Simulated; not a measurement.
Reactions of `C=N[SiH2]C`.

Program: an electronic-structure code. Geometries: PBE0-D4/def2-TZVP. ΔE: electronic, gas phase. CBS: MP2 limit from def2 TZ/QZ plus the TZ coupled-cluster correction, frozen cores. This one scheme is used for every species. DFT in def2-TZVPP. Elements past krypton have def2 core potentials. For Te outer-core shells are correlated without core-valence functions, which leaves a few kJ/mol of doubt a bond. Each species was taken in one conformer, which may not be the lowest.

| reaction | CCSD(T)/CBS(def2) (eV) |
| --- | --- |
| `C=N[SiH2]C` + NH₃ → `C=N[SiH2]N` + CH₄ | ? |
| `C=N[SiH2]C` + H₂Te → `C=N[SiH2][TeH]` + CH₄ | -0.79 |
| `C=N[SiH2]C` + `NB(O)F` → `C[SiH2]OB(N)F` + `C=N` | -0.70 |
| `C=N[SiH2]C` + `B[SiH2]B` → `B[SiH](B)[SiH2]C` + `C=N` | 0.21 |
| `C=N[SiH2]C` + `OC(F)F` → `C[SiH2]OC(F)F` + `C=N` | ? |
| `C=N[SiH2]C` + H–F → `C=N[SiH2]F` + CH₄ | -1.52 |

**Question.** Fill in the missing values. (An estimate is asked.)

**Answer.** The calculation gave: `C=N[SiH2]C` + NH₃ → `C=N[SiH2]N` + CH₄: -0.61 eV; `C=N[SiH2]C` + `OC(F)F` → `C[SiH2]OC(F)F` + `C=N`: -0.49 eV.

Largest T1 diagnostic: 0.015, for `B[SiH2]B`.

Wall-clock times of runs on species here: PBE0-D4/def2-TZVP vibrational analysis (11 runs), 1.2 s to 2.3 min each. They ran on 2 to 4 threads of various AMD EPYC, Arm Neoverse and Intel Xeon processors (where recorded). Some shared hosts; development build.
